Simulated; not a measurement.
# Ligand exchange: C2H4BrF + HI → C2H5F + IBr

Gas-phase species: C2H4BrF `CC(F)Br`, singlet; HI (hydrogen iodide), singlet; C2H5F `CCF`, singlet; IBr (iodine monobromide), singlet. The partners trade Br for H: C–Br and I–H bonds give way to C–H and I–Br.

Shapes, held fixed at every level: PBE0-D4/def2-TZVP. Programs: an electronic-structure code. The zero-point and thermal change to 298 K, harmonic and unscaled (PBE0-D4/def2-TZVP), is +11.7 kJ/mol.

```csv
level,kind,ΔH(298 K) (kJ/mol),less CCSD(T)/def2-TZVPP
PBE-D4/def2-TZVPP,GGA,+5.4,-12.6
r2SCAN-D4/def2-TZVPP,meta-GGA,+12.2,-5.8
BHLYP-D4/def2-TZVPP,global hybrid,-2.2,-20.2
r2SCAN0-D4/def2-TZVPP,global hybrid,+10.4,-7.6
wB97X-V/def2-TZVPP,range-separated hybrid,+8.4,-9.6
MP2/def2-SVP,perturbation theory,+22.1,+4.1
CCSD(T)/def2-SVP,coupled cluster or CI,+17.0,-1.0
CCSD(T)/def2-TZVPP,coupled cluster or CI,+18.0,0.0
```

The highest level, CCSD(T)/def2-TZVPP, gives ΔH(298 K) = +18.0 kJ/mol; the levels span -2.2 to +22.1. They disagree on the sign: 7 of 8 are positive. The column of differences is taken from that level and isn't an error. No measured value is set beside it here. For atoms past krypton def2 sets carry core potentials with scalar relativity. Relativity is left out for Br. Outer-core shells of Br, I are correlated, in sets that cover them unevenly.

Timing: 32 timed runs behind this (inputs of 2 to 8 atoms) needed 0.35 s to 2.4 min of wall time each (median 1.6 s), on 2 to 4 threads of Arm Neoverse V2 (where recorded). Some hosts were shared with other jobs. The program was a development build.
